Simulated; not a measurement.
The numbers below are computed, except where a source is named.
Species: Te2+. Configuration: [Kr] 4d9.5 5s2 5p2 6p0.5 (fractional occupations, a model configuration). Level of theory: scalar-relativistic Kohn-Sham, SOGGA, spin-polarised, spherical densities, finite nucleus; open shells are filled with parallel spins first (spin-orbit coupling, left out, can overturn this in heavy ions); Fermi nuclear charge, rms radius 4.7423 fm (a radial shooting solver on a logarithmic mesh with Libxc functionals).

X-ray form factor f0, the Fourier transform of the density (f0(0) = 50):

sin(theta)/lambda (1/angstrom)  f0 (electrons)
0.05                                    49.099
0.1                                     46.984
0.15                                    44.376
0.2                                     41.551
0.25                                    38.725
0.3                                     36.058
0.4                                     31.363
0.5                                     27.450
0.6                                     24.264
0.8                                     19.812
1                                       16.971
1.25                                    14.200
1.5                                     11.704
2                                        7.915

Run time: the run behind this took 0.26 s (wall time) on one thread (processor not recorded).
